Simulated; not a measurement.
Geometry optimisation, UKS B3LYP-D4/def2-SVP.

input.yaml

```yaml
crystal:
  periodic: [false, false, false]
  atoms:
    - { symbol: Ga, position_ang: [0.018837, -0.457235, -0.376737] }
    - { symbol: Cl, position_ang: [0.051328, -0.351051, 3.056632] }
    - { symbol: O, position_ang: [1.446471, -0.255064, -1.462345] }
    - { symbol: H, position_ang: [2.298189, -0.419798, -1.034586] }
    - { symbol: O, position_ang: [-1.564299, -0.223141, -1.210997] }
    - { symbol: H, position_ang: [-2.331477, -0.303203, -0.62737] }
    - { symbol: O, position_ang: [-0.1075, 0.08529, 4.644779] }
    - { symbol: H, position_ang: [-0.53575, -0.675498, 5.071324] }
magnetization:
  spin_polarized: true
  initial_magnetization: 1
basis:
  gaussian: { orbitals: def2-SVP }
hamiltonian:
  xc: b3lyp
  dispersion: d4
relax:
  f_tol: 0.03
  max_steps: 50
```

Launched with:

```bash
$ dft run input.yaml --threads 4 --pin off --max-ram 5120MiB --backend cpu --events-out ev --progress --plain --runs-dir out
```

Task: Where does it end, and by what steps?

Result: The run ended unconverged. After 49 steps the energy has fallen by 2.344 eV; O7 moved furthest, 2.10 Å. Parted: Cl2–O7 (1.65 → 3.23 Å). Joined: Ga1–Cl2 (3.44 → 2.19 Å).

| step | energy less start (eV) | largest force component (eV/Å) | accepted |
| --- | --- | --- | --- |
| 0 | 0.0000 | 1.993 | yes |
| 2 | -0.1913 | 1.780 | yes |
| 4 | -0.4548 | 2.881 | yes |
| 6 | -1.3105 | 2.113 | yes |
| 8 | -1.8785 | 1.126 | yes |
| 10 | -1.9277 | 0.465 | yes |
| 12 | -1.9284 | 0.549 | yes |
| 14 | -1.8182 | 2.107 | no |
| 16 | -1.9395 | 0.093 | yes |
| 18 | -1.9431 | 0.101 | yes |
| 20 | -1.8869 | 1.968 | no |
| 22 | -1.9522 | 0.115 | yes |
| 24 | -1.9583 | 0.071 | yes |
| 26 | -1.9585 | 0.911 | no |
| 28 | -1.9695 | 0.226 | yes |
| 30 | -1.9779 | 0.279 | yes |
| 32 | -1.9846 | 0.752 | no |
| 34 | -2.0005 | 0.212 | yes |
| 36 | -2.0020 | 0.992 | no |
| 38 | -2.0263 | 0.091 | yes |
| 40 | -2.0668 | 0.449 | yes |
| 42 | -2.1499 | 0.587 | yes |
| 44 | -2.2863 | 0.341 | yes |
| 46 | -2.3306 | 0.467 | yes |
| 48 | -2.3389 | 0.305 | yes |
| 49 | -2.3442 | 0.301 | yes |

```xyz
8
Properties=species:S:1:pos:R:3
Ga 0.236 -0.336 0.246
Cl 1.397 -0.047 2.084
O 1.119 -0.444 -1.287
H 2.074 -0.347 -1.178
O -1.517 -0.471 0.376
H -1.793 -0.421 1.312
O -1.615 -0.303 3.231
H -0.624 -0.230 3.276
```

Run time: 3.2 min on 4 threads of Intel(R) Xeon(R) 6975P-C (Granite Rapids) (shared host), peak memory 0.6 GiB.
